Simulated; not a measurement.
Isomers of C2H7BOSi, relaxed with PBE0-D4/def2-TZVP; electronic energies, one conformer each and not always the lowest. Functionals use def2-TZVPP; CBS adds triple-zeta CCSD(T) − MP2 to the MP2 limit of def2-TZVPP and def2-QZVPP.

Task: Order them by energy at frozen-core CCSD(T)/CBS, lowest first. (Estimate.)
A. `CC1([SiH3])BO1`
B. `BOC(=C)[SiH3]`
C. `CC1B[SiH2]O1`
D. `COB1C[SiH2]1`

Result: B (0.0 kcal/mol), A (6.3 kcal/mol), D (9.9 kcal/mol), C (12.4 kcal/mol).

Task: How do B3LYP, MP2/CBS(def2), r2SCAN-D4, PBE-D4 place them (kcal/mol, against `BOC(=C)[SiH3]`)? (Best estimate.)

Result: the program gave:
```csv
isomer,B3LYP,MP2/CBS(def2),r2SCAN-D4,PBE-D4
`CC1([SiH3])BO1`,7.9,3.7,3.9,3.1
`COB1C[SiH2]1`,9.9,8.9,5.8,4.0
`CC1B[SiH2]O1`,15.7,11.3,11.8,11.7
```

B3LYP here is the variant with VWN-RPA as its local correlation; programs differ in this.

Wall-clock time of a run on species here: PBE0-D4/def2-TZVP vibrational analysis, 3.8 min. It ran on 4 threads (processor not recorded). Development build of the program.
